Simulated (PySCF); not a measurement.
Compound: C6H13N.
Cartesian coordinates in Å at the PBE0-D3(BJ)/def2-SVP level; atoms count from 1:
```xyz
20
C6H13N angstrom
C     -2.348   -0.924    0.226
C     -0.983   -0.915   -0.442
C     -0.055    0.205    0.019
C     -0.582    1.592   -0.311
N      1.238    0.031   -0.618
C      2.160   -0.894   -0.011
C      2.390    0.571    0.055
H     -2.936   -1.799   -0.090
H     -2.259   -0.966    1.324
H     -2.938   -0.029   -0.024
H     -0.474   -1.875   -0.251
H     -1.087   -0.842   -1.538
H      0.050    0.127    1.128
H      0.134    2.365    0.006
H     -0.731    1.693   -1.397
H     -1.537    1.792    0.196
H      2.742   -1.526   -0.691
H      1.855   -1.387    0.922
H      2.238    1.048    1.033
H      3.147    1.052   -0.573
```

Level: wB97X-D/def2-SVPD in PySCF, non-relativistic, on one gas-phase PBE0-D3(BJ)/def2-SVP geometry that isn't relaxed in the solvent. The solvent is an IEF-PCM continuum (Bondi radii, 1.10 Å for H, scaled by 1.2), and excitations are vertical TDDFT with non-equilibrium linear response and a frozen core. Specific hydrogen bonds and non-electrostatic terms are outside this model.

Gas-phase singlets (H = HOMO, L = LUMO):

| state | E (eV) | λ (nm) | f | leading configuration |
| --- | --- | --- | --- | --- |
| S1 | 7.138 | 174 | 0.045 | H→L 62% |
| S2 | 7.473 | 166 | 0.002 | H→L+2 82% |
| S3 | 7.670 | 162 | 0.074 | H→L+3 82% |
| S4 | 7.860 | 158 | 0.031 | H→L+1 48% |
| S5 | 8.400 | 148 | 0.013 | H→L+6 30% |

How does the list change in chloroform (ε = 4.711)?

| state | E (eV) | λ (nm) | f | leading configuration | change by rank (eV) |
| --- | --- | --- | --- | --- | --- |
| S1 | 7.304 | 170 | 0.037 | H→L 58% | +0.166 |
| S2 | 7.606 | 163 | 0.004 | H→L+2 66% | +0.133 |
| S3 | 7.696 | 161 | 0.148 | H→L+3 77% | +0.026 |
| S4 | 7.979 | 155 | 0.030 | H→L+1 35% | +0.119 |
| S5 | 8.465 | 146 | 0.009 | H→L+6 39% | +0.065 |

Give the list for dimethylsulfoxide (ε = 46.83), n² = 2.19.

| state | E (eV) | λ (nm) | f | leading configuration | change by rank (eV) |
| --- | --- | --- | --- | --- | --- |
| S1 | 7.386 | 168 | 0.017 | H→L 56% | +0.248 |
| S2 | 7.672 | 162 | 0.006 | H→L+1 42% | +0.199 |
| S3 | 7.728 | 160 | 0.180 | H→L+3 72% | +0.058 |
| S4 | 8.053 | 154 | 0.025 | H→L+4 24% | +0.193 |
| S5 | 8.514 | 146 | 0.006 | H→L+6 41% | +0.114 |

The ground-state energy changes by -0.143 eV from gas to dimethylsulfoxide. By how much does the total energy of gas-phase S3 change?

E(S3) = E(S0) + excitation energy, so it changes by -0.143 + 0.058 = -0.085 eV: it is lowered less than the ground state, which is what a blue shift means. This is the vertical state, with the slow part of the continuum still set for S0.

How do the frontier levels move from gas to dimethylsulfoxide?

```json
{"orbital": "LUMO+2", "gas (eV)": "2.90", "solvent (eV)": "3.02", "change (eV)": "+0.12", "Löwdin shares, gas": "C7 11 %, H19 10 %, H14 9 %, C4 9 %", "Löwdin shares, solvent": "C7 20 %, H20 12 %, H19 11 %, C1 10 %"}
{"orbital": "LUMO+1", "gas (eV)": "2.86", "solvent (eV)": "3.00", "change (eV)": "+0.14", "Löwdin shares, gas": "C6 15 %, H18 10 %, C1 9 %, C7 9 %", "Löwdin shares, solvent": "C6 22 %, H17 13 %, H18 12 %, C4 10 %"}
{"orbital": "LUMO", "gas (eV)": "2.46", "solvent (eV)": "2.62", "change (eV)": "+0.16", "Löwdin shares, gas": "C1 16 %, C4 9 %, C7 7 %, C6 6 %", "Löwdin shares, solvent": "C1 16 %, C4 11 %, C2 7 %, C7 7 %"}
{"orbital": "HOMO", "gas (eV)": "-8.64", "solvent (eV)": "-8.76", "change (eV)": "-0.12", "Löwdin shares, gas": "N5 54 %, C7 11 %, C6 11 %, C3 9 %", "Löwdin shares, solvent": "N5 53 %, C7 11 %, C6 11 %, C3 9 %"}
{"orbital": "HOMO-1", "gas (eV)": "-10.63", "solvent (eV)": "-10.58", "change (eV)": "+0.05", "Löwdin shares, gas": "C3 17 %, C2 17 %, N5 15 %, C7 10 %", "Löwdin shares, solvent": "C2 18 %, C3 17 %, N5 14 %, C4 10 %"}
{"orbital": "HOMO-2", "gas (eV)": "-10.96", "solvent (eV)": "-10.90", "change (eV)": "+0.06", "Löwdin shares, gas": "N5 15 %, C3 14 %, C6 14 %, C7 11 %", "Löwdin shares, solvent": "C3 14 %, N5 12 %, C2 12 %, C6 10 %"}
{"orbital": "HOMO-3", "gas (eV)": "-11.14", "solvent (eV)": "-11.07", "change (eV)": "+0.07", "Löwdin shares, gas": "C2 17 %, C6 12 %, H12 10 %, C3 10 %", "Löwdin shares, solvent": "C6 15 %, C2 14 %, C7 12 %, C3 9 %"}
```

The HOMO–LUMO gap goes from 11.10 to 11.37 eV. Rows go by rank; for LUMO+1 and LUMO+2 the atom shares or the degeneracy differ between the runs, so the row needn't follow one orbital.

Note: wB97X-D ran without an empirical dispersion term, which enters the total energy and its gradient alone.

Time and hardware: 3 timed runs behind this (TDDFT wB97X-D/def2-SVPD; inputs of 20 atoms) took 53 s to 1.9 min of wall time each, on one thread (processor not recorded).
